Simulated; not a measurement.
Values are calculated unless marked as measured or tabulated.
Question: The flerovium ion Fl2+ is in [Rn] 5f14 6d10 7s2. Code: a radial shooting solver on a logarithmic mesh with Libxc functionals. Model: scalar-relativistic Kohn-Sham, LDA (Slater exchange, Perdew-Wang correlation), spin-polarised, spherical densities, finite nucleus; Fermi nuclear charge, rms radius of each element as measured or else 0.836 A^(1/3) + 0.57 fm. Open shells are filled with parallel spins first. One electron is removed from 6p, 5f, 6d, 7s in turn, with full relaxation. Which removal costs least, and what does each cost?

Answer: 7s 35.808 eV; 6d 39.346 eV; 6p 101.14 eV; 5f 125.09 eV. The 7s electron leaves first.

Cost: 5 timed runs behind this took 0.39 to 0.43 s of wall time each (median 0.42 s), on one thread (processor not recorded).
